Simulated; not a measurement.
**Molecular dynamics of GeH$_{2}$OS**

Input file:

```yaml
crystal:
  periodic: [false, false, false]
  atoms:
    - { symbol: O, position_ang: [-1.311517, -0.692624, 0.375396] }
    - { symbol: Ge, position_ang: [-0.123563, 0.637451, 0.33663] }
    - { symbol: S, position_ang: [1.850849, 0.051116, -0.208965] }
    - { symbol: H, position_ang: [-0.885438, -1.559193, 0.312826] }
    - { symbol: H, position_ang: [0.519668, 1.489649, -0.857286] }
basis:
  gaussian: { orbitals: def2-SVPD }
hamiltonian:
  xc: r2scanh
md:
  timestep: 0.5
  n_steps: 200
  ensemble: nve
  temperature: 300.0
  initial_velocities: maxwell_boltzmann
  seed: 5677
```

Launched with:

```bash
$ dft run input.yaml --threads 2 --pin off --max-ram 3072MiB --backend cpu --events-out ev --progress --plain --runs-dir out
```

It starts at the highest image of a converged band, a first-order saddle point between two minima.

Output, in part (one step line in 4, the closing report, with atoms numbered from 0):

```
md step     0: t =     0.00 fs  T =   300.0 K  F+E_penalty+E_count = -69418.04509855 eV  E_kin = 0.116334 eV  conserved = -69417.92876456 eV  (28 SCF iters)
md step     4: t =     2.00 fs  T =   248.4 K  F+E_penalty+E_count = -69418.02457938 eV  E_kin = 0.096306 eV  conserved = -69417.92827365 eV  (28 SCF iters)
md step     8: t =     4.00 fs  T =   256.6 K  F+E_penalty+E_count = -69418.02814763 eV  E_kin = 0.099499 eV  conserved = -69417.92864841 eV  (28 SCF iters)
md step    12: t =     6.00 fs  T =   203.1 K  F+E_penalty+E_count = -69418.00706011 eV  E_kin = 0.078748 eV  conserved = -69417.92831228 eV  (28 SCF iters)
md step    16: t =     8.00 fs  T =   206.4 K  F+E_penalty+E_count = -69418.00862444 eV  E_kin = 0.080049 eV  conserved = -69417.92857535 eV  (28 SCF iters)
md step    20: t =    10.00 fs  T =   204.3 K  F+E_penalty+E_count = -69418.00756260 eV  E_kin = 0.079223 eV  conserved = -69417.92833935 eV  (28 SCF iters)
md step    24: t =    12.00 fs  T =   263.5 K  F+E_penalty+E_count = -69418.03048023 eV  E_kin = 0.102197 eV  conserved = -69417.92828354 eV  (28 SCF iters)
md step    28: t =    14.00 fs  T =   424.6 K  F+E_penalty+E_count = -69418.09299178 eV  E_kin = 0.164636 eV  conserved = -69417.92835628 eV  (29 SCF iters)
md step    32: t =    16.00 fs  T =   717.0 K  F+E_penalty+E_count = -69418.20600048 eV  E_kin = 0.278027 eV  conserved = -69417.92797306 eV  (28 SCF iters)
md step    36: t =    18.00 fs  T =  1296.0 K  F+E_penalty+E_count = -69418.43082178 eV  E_kin = 0.502552 eV  conserved = -69417.92826963 eV  (31 SCF iters)
md step    40: t =    20.00 fs  T =  2089.9 K  F+E_penalty+E_count = -69418.73863893 eV  E_kin = 0.810404 eV  conserved = -69417.92823509 eV  (31 SCF iters)
md step    44: t =    22.00 fs  T =  3084.1 K  F+E_penalty+E_count = -69419.12530962 eV  E_kin = 1.195934 eV  conserved = -69417.92937569 eV  (31 SCF iters)
md step    48: t =    24.00 fs  T =  3823.5 K  F+E_penalty+E_count = -69419.41202033 eV  E_kin = 1.482675 eV  conserved = -69417.92934534 eV  (30 SCF iters)
md step    52: t =    26.00 fs  T =  4264.8 K  F+E_penalty+E_count = -69419.58369785 eV  E_kin = 1.653799 eV  conserved = -69417.92989884 eV  (27 SCF iters)
md step    56: t =    28.00 fs  T =  4284.4 K  F+E_penalty+E_count = -69419.59081044 eV  E_kin = 1.661421 eV  conserved = -69417.92938949 eV  (27 SCF iters)
md step    60: t =    30.00 fs  T =  4110.3 K  F+E_penalty+E_count = -69419.52334633 eV  E_kin = 1.593890 eV  conserved = -69417.92945584 eV  (27 SCF iters)
md step    64: t =    32.00 fs  T =  3768.1 K  F+E_penalty+E_count = -69419.39052104 eV  E_kin = 1.461183 eV  conserved = -69417.92933771 eV  (27 SCF iters)
md step    68: t =    34.00 fs  T =  3295.6 K  F+E_penalty+E_count = -69419.20736840 eV  E_kin = 1.277967 eV  conserved = -69417.92940133 eV  (27 SCF iters)
md step    72: t =    36.00 fs  T =  2668.1 K  F+E_penalty+E_count = -69418.96372968 eV  E_kin = 1.034634 eV  conserved = -69417.92909554 eV  (27 SCF iters)
md step    76: t =    38.00 fs  T =  2064.6 K  F+E_penalty+E_count = -69418.72892265 eV  E_kin = 0.800615 eV  conserved = -69417.92830731 eV  (30 SCF iters)
md step    80: t =    40.00 fs  T =  1869.5 K  F+E_penalty+E_count = -69418.65324196 eV  E_kin = 0.724942 eV  conserved = -69417.92829963 eV  (28 SCF iters)
md step    84: t =    42.00 fs  T =  2104.2 K  F+E_penalty+E_count = -69418.74407286 eV  E_kin = 0.815963 eV  conserved = -69417.92810991 eV  (30 SCF iters)
md step    88: t =    44.00 fs  T =  2666.9 K  F+E_penalty+E_count = -69418.96372179 eV  E_kin = 1.034173 eV  conserved = -69417.92954836 eV  (30 SCF iters)
md step    92: t =    46.00 fs  T =  2951.2 K  F+E_penalty+E_count = -69419.07375925 eV  E_kin = 1.144418 eV  conserved = -69417.92934075 eV  (27 SCF iters)
md step    96: t =    48.00 fs  T =  2986.9 K  F+E_penalty+E_count = -69419.08755676 eV  E_kin = 1.158251 eV  conserved = -69417.92930607 eV  (28 SCF iters)
md step   100: t =    50.00 fs  T =  2880.8 K  F+E_penalty+E_count = -69419.04572547 eV  E_kin = 1.117135 eV  conserved = -69417.92859019 eV  (28 SCF iters)
md step   104: t =    52.00 fs  T =  2891.8 K  F+E_penalty+E_count = -69419.05052781 eV  E_kin = 1.121399 eV  conserved = -69417.92912883 eV  (27 SCF iters)
md step   108: t =    54.00 fs  T =  2874.7 K  F+E_penalty+E_count = -69419.04380537 eV  E_kin = 1.114743 eV  conserved = -69417.92906284 eV  (27 SCF iters)
md step   112: t =    56.00 fs  T =  2803.6 K  F+E_penalty+E_count = -69419.01659404 eV  E_kin = 1.087182 eV  conserved = -69417.92941241 eV  (27 SCF iters)
md step   116: t =    58.00 fs  T =  2482.4 K  F+E_penalty+E_count = -69418.89164122 eV  E_kin = 0.962610 eV  conserved = -69417.92903084 eV  (27 SCF iters)
md step   120: t =    60.00 fs  T =  2024.3 K  F+E_penalty+E_count = -69418.71331131 eV  E_kin = 0.784990 eV  conserved = -69417.92832085 eV  (27 SCF iters)
md step   124: t =    62.00 fs  T =  1752.0 K  F+E_penalty+E_count = -69418.60801969 eV  E_kin = 0.679379 eV  conserved = -69417.92864083 eV  (27 SCF iters)
md step   128: t =    64.00 fs  T =  1624.5 K  F+E_penalty+E_count = -69418.55838365 eV  E_kin = 0.629931 eV  conserved = -69417.92845240 eV  (28 SCF iters)
md step   132: t =    66.00 fs  T =  1744.8 K  F+E_penalty+E_count = -69418.60506832 eV  E_kin = 0.676605 eV  conserved = -69417.92846324 eV  (27 SCF iters)
md step   136: t =    68.00 fs  T =  2199.6 K  F+E_penalty+E_count = -69418.78117807 eV  E_kin = 0.852958 eV  conserved = -69417.92822037 eV  (27 SCF iters)
md step   140: t =    70.00 fs  T =  3017.4 K  F+E_penalty+E_count = -69419.09949761 eV  E_kin = 1.170093 eV  conserved = -69417.92940456 eV  (28 SCF iters)
md step   144: t =    72.00 fs  T =  3676.6 K  F+E_penalty+E_count = -69419.35515151 eV  E_kin = 1.425721 eV  conserved = -69417.92943069 eV  (27 SCF iters)
md step   148: t =    74.00 fs  T =  4056.3 K  F+E_penalty+E_count = -69419.50280190 eV  E_kin = 1.572965 eV  conserved = -69417.92983712 eV  (27 SCF iters)
md step   152: t =    76.00 fs  T =  3905.8 K  F+E_penalty+E_count = -69419.44424445 eV  E_kin = 1.514578 eV  conserved = -69417.92966692 eV  (27 SCF iters)
md step   156: t =    78.00 fs  T =  3220.5 K  F+E_penalty+E_count = -69419.17795386 eV  E_kin = 1.248854 eV  conserved = -69417.92909976 eV  (27 SCF iters)
md step   160: t =    80.00 fs  T =  2306.6 K  F+E_penalty+E_count = -69418.82300967 eV  E_kin = 0.894459 eV  conserved = -69417.92855089 eV  (27 SCF iters)
md step   164: t =    82.00 fs  T =  1595.7 K  F+E_penalty+E_count = -69418.54671106 eV  E_kin = 0.618794 eV  conserved = -69417.92791712 eV  (28 SCF iters)
md step   168: t =    84.00 fs  T =  1448.0 K  F+E_penalty+E_count = -69418.48963646 eV  E_kin = 0.561522 eV  conserved = -69417.92811445 eV  (27 SCF iters)
md step   172: t =    86.00 fs  T =  1759.0 K  F+E_penalty+E_count = -69418.61035465 eV  E_kin = 0.682098 eV  conserved = -69417.92825665 eV  (30 SCF iters)
md step   176: t =    88.00 fs  T =  2369.2 K  F+E_penalty+E_count = -69418.84768904 eV  E_kin = 0.918721 eV  conserved = -69417.92896785 eV  (30 SCF iters)
md step   180: t =    90.00 fs  T =  3111.2 K  F+E_penalty+E_count = -69419.13531434 eV  E_kin = 1.206472 eV  conserved = -69417.92884242 eV  (30 SCF iters)
md step   184: t =    92.00 fs  T =  4007.9 K  F+E_penalty+E_count = -69419.48428901 eV  E_kin = 1.554166 eV  conserved = -69417.93012300 eV  (30 SCF iters)
md step   188: t =    94.00 fs  T =  4351.8 K  F+E_penalty+E_count = -69419.61775381 eV  E_kin = 1.687529 eV  conserved = -69417.93022463 eV  (27 SCF iters)
md step   192: t =    96.00 fs  T =  3915.1 K  F+E_penalty+E_count = -69419.44795447 eV  E_kin = 1.518213 eV  conserved = -69417.92974189 eV  (27 SCF iters)
md step   196: t =    98.00 fs  T =  3083.0 K  F+E_penalty+E_count = -69419.12434187 eV  E_kin = 1.195526 eV  conserved = -69417.92881619 eV  (27 SCF iters)
md step   200: t =   100.00 fs  T =  2437.5 K  F+E_penalty+E_count = -69418.87377793 eV  E_kin = 0.945202 eV  conserved = -69417.92857583 eV  (28 SCF iters)
Total energy: -69418.87379240 eV, -2551.0965580680 hartree
Atom 0 at    -1.544399    -0.614698     0.280954 Å, force     3.268065     1.384807     1.363264 eV/Å
Atom 1 at    -0.044533     0.581944     0.298688 Å, force    -3.070730     2.378867    -0.536121 eV/Å
Atom 2 at     1.819399     0.100021    -0.135375 Å, force     1.440329    -0.743008    -0.129285 eV/Å
Atom 3 at    -0.950584    -1.114961     0.910304 Å, force    -1.610556    -0.803144    -0.663333 eV/Å
Atom 4 at    -0.413003     2.252643     0.437509 Å, force    -0.027108    -2.217522    -0.034526 eV/Å
Dipole moment:    -0.145951     0.205238     0.271564 e Å
```

All steps were run. The conserved energy stayed within 0.34 meV per atom of its start (net change 0.038 meV per atom), so the integration is sound. The system heated up, since it started high on the potential surface and ran downhill. A run of 0.1 ps of so small a system gives no equilibrium averages. The orbitals stay closed-shell, which can raise the energy where a bond breaks towards radicals; this wasn't checked here.

The step under study would form Ge2–H5 and break S3–H5. These pairs go: Ge2–H5 1.60 → 1.72 Å, S3–H5 2.06 → 3.15 Å. In the last frame they stand as after the step (other bonds may differ from the relaxed reactants and products). It ends as one piece, GeH2OS. Pairs count as bonded within 1.25 times the sum of covalent radii (0.12 Å more for H–H).

Last frame:

```xyz
5
Properties=species:S:1:pos:R:3
O -1.544 -0.615 0.281
Ge -0.044 0.582 0.299
S 1.819 0.100 -0.135
H -0.951 -1.115 0.910
H -0.413 2.253 0.438
```

Time of the run: 9.5 min on 2 threads of Arm Neoverse V2 (shared host), peak memory 0.24 GiB.
